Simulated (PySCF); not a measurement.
A species of formula C5H10F2O2 has this rotational fingerprint, computed with PBE0/pcSseg-1 in PySCF (dipole) on a GFN2-xTB geometry, gas phase:

```
Rotational constants : A = 3223, B = 716.8, C = 689.8 MHz
Dipole components    : |μa| = 0.66 D, |μb| = 0.22 D, |μc| = 1.51 D
Inertial defect      : -129.19 u·Å²
κ                    : -0.98
```

Problem. Which structure is it? (One computed conformer of each.)
A. `[CH3:1][O:2][C@@H:3]([F:4])[C@H:5]([CH2:6][F:7])[O:8][CH3:9]` with C1–O2–C3–F4 66°, O2–C3–C5–C6 -79°, C3–C5–C6–F7 157°, C3–C5–O8–C9 -168°
B. `[CH3:1][O:2][CH2:3][O:4][C@@H:5]([CH3:6])[CH:7]([F:8])[F:9]` with C1–O2–C3–O4 -68°, O2–C3–O4–C5 -64°, C3–O4–C5–C6 145°, O4–C5–C7–F8 -175°
C. `[CH3:1][O:2][C:3]([F:4])([O:5][CH3:6])[C@H:7]([CH3:8])[F:9]` with C1–O2–C3–F4 -70°, O2–C3–O5–C6 175°, O2–C3–C7–C8 41°
D. `[CH3:1][CH2:2][O:3][CH2:4][O:5][C:6]([CH3:7])([F:8])[F:9]` with C1–C2–O3–C4 174°, C2–O3–C4–O5 69°, O3–C4–O5–C6 -179°, C4–O5–C6–C7 -177°
E. `[CH3:1][CH2:2][O:3][CH2:4][C:5]([F:6])([F:7])[O:8][CH3:9]` with C1–C2–O3–C4 -166°, C2–O3–C4–C5 -68°, O3–C4–C5–F6 79°, C4–C5–O8–C9 180°
F. `[CH3:1][CH2:2][C@H:3]([OH:4])[CH2:5][O:6][CH:7]([F:8])[F:9]` with C1–C2–C3–O4 -61°, C2–C3–O4–H -61°, C2–C3–C5–O6 62°, C3–C5–O6–C7 174°, C5–O6–C7–F8 -172°

Solution. F. It is CC[C@H](O)COC(F)F, a near-prolate asymmetric top, point group C1. The candidates at the same level (rigid rotor, commonest isotopes):

| SMILES | A (MHz) | B (MHz) | C (MHz) | μa (D) | μb (D) | μc (D) | Δ (u·Å²) | point group | rotor |
| --- | --- | --- | --- | --- | --- | --- | --- | --- | --- |
| CO[C@@H](F)[C@H](CF)OC | 2495 | 948.4 | 831.9 | 1.36 | 0.93 | 1.05 | -127.96 | C1 | asymmetric top |
| COCO[C@@H](C)C(F)F | 2835 | 921.8 | 775.0 | 1.63 | 1.40 | 1.01 | -74.39 | C1 | asymmetric top |
| COC(F)(OC)[C@H](C)F | 1823 | 1554 | 1177 | 0.56 | 0.66 | 0.75 | -173.11 | C1 | asymmetric top |
| CCOCC(F)(F)OC | 4113 | 832.6 | 810.7 | 1.22 | 0.31 | 0.94 | -106.48 | C1 | near-prolate asymmetric top |
| CC[C@H](O)COC(F)F | 3223 | 716.8 | 689.8 | 0.66 | 0.22 | 1.51 | -129.19 | C1 | near-prolate asymmetric top |
| CCOCOC(C)(F)F | 3758 | 719.3 | 695.7 | 0.77 | 1.45 | 0.21 | -110.71 | C1 | near-prolate asymmetric top |

`COC(F)(OC)[C@H](C)F` has B 117 % too high; `CO[C@@H](F)[C@H](CF)OC` has B 32 % too high; `COCO[C@@H](C)C(F)F` has B 29 % too high; `CCOCC(F)(F)OC` has A 28 % too high; `CCOCOC(C)(F)F` has A 17 % too high. No structure here is proved a minimum.

Time and hardware: 6 timed runs behind this (PBE0/pcSseg-1 NMR shielding; inputs of 19 atoms) needed 62 to 76 s of wall time each (median 69 s), on one thread of Arm Neoverse N1. The hosts were shared with other jobs, which can slow a run.
